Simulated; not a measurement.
Values are calculated unless marked as measured or tabulated.
Bh3+, 104 electrons, occupied as [Rn] 5f14 6d4. Level of theory: scalar-relativistic Kohn-Sham, PBE, spin-polarised, spherical densities, finite nucleus; open shells are filled with parallel spins first (spin-orbit coupling, left out, can overturn this in heavy ions); Fermi nuclear charge, rms radius 5.97 fm (estimated from 0.836 A^(1/3) + 0.57 fm) (a radial shooting solver on a logarithmic mesh with Libxc functionals).

Local quantities along the radius. ELF = 1/(1 + alpha^2) is the electron localisation function; alpha = (tau - tau_W)/tau_unif compares the Pauli kinetic energy density with that of the uniform gas (summed over spins); r v_xc is r times the local exchange-correlation potential of spin up (hartree bohr); s = |grad rho|/(2 (3 pi^2)^(1/3) rho^(4/3)) is the reduced gradient. tau is taken from the large components.

r (bohr)     ELF    alpha   r v_xc       s
0.0009963  1.000  0.01855  -0.2035  0.9598
0.00135    0.999  0.02377  -0.2341  0.8540
0.00183    0.999  0.03204  -0.2716  0.7798
0.00246    0.998  0.04561  -0.3140  0.7354
0.003334   0.995  0.07117  -0.3617  0.7173
0.004519   0.985   0.1231  -0.4098  0.7258
0.006075   0.948   0.2350  -0.4517  0.7550
0.008234   0.798   0.5027  -0.4846  0.7823
0.01116    0.485    1.030  -0.5072  0.7262
0.015      0.334    1.411  -0.5357  0.5079
0.02033    0.485    1.030  -0.6430  0.3033
0.02756    0.717   0.6277  -0.7917  0.3125
0.03705    0.722   0.6213  -0.8798  0.4268
0.05021    0.445    1.116  -0.8871  0.4616
0.06805    0.396    1.236  -0.9643  0.2351
0.09149    0.669   0.7029   -1.194  0.2411
0.124      0.575   0.8591   -1.233  0.4156
0.168      0.342    1.388   -1.198  0.2462
0.2259     0.665   0.7102   -1.490  0.2131
0.3062     0.588   0.8372   -1.448  0.4833
0.415      0.301    1.523   -1.243  0.3319
0.5624     0.639   0.7521   -1.498  0.2649
0.7562     0.537   0.9278   -1.444  0.4481
1.025      0.465    1.073   -1.325  0.5026
1.389      0.549   0.9058   -1.273  0.6518
1.867      0.458    1.087   -1.117  0.9910
2.531      0.241    1.775  -0.8172   1.675
3.43       0.054    4.183  -0.5584   3.547
4.611      0.003    17.75  -0.3928   10.38
6.249      0.000    195.6  -0.1293   48.96

On this mesh the ELF has minima near r = 0.015, 0.058, 0.17, 0.41, 0.88 bohr, which separate the shells, and maxima near 0.032 (0.75), 0.11 (0.69), 0.26 (0.70), 0.56 (0.64), 1.4 (0.55).

Self-consistent cycle (total energy in hartree, residual of the potential): 1: -41444.00720, 3e+01; 2: -41475.24915, 2e+01; 3: -41478.99262, 2e+00; 4: -41477.75390, 9e-01; 5: -41477.89669, 2e-01; 6: -41477.91398, 4e-02; 7: -41477.91574, 2e-02; 8: -41477.91576, 1e-03; 9: -41477.91577, 2e-04; 10: -41477.91577, 7e-05; 11: -41477.91577, 9e-06; 12: -41477.91577, 3e-06; 13: -41477.91577, 5e-08; 14: -41477.91577, 1e-08.

The calculation behind this took 0.38 s of wall time on one thread (processor not recorded).
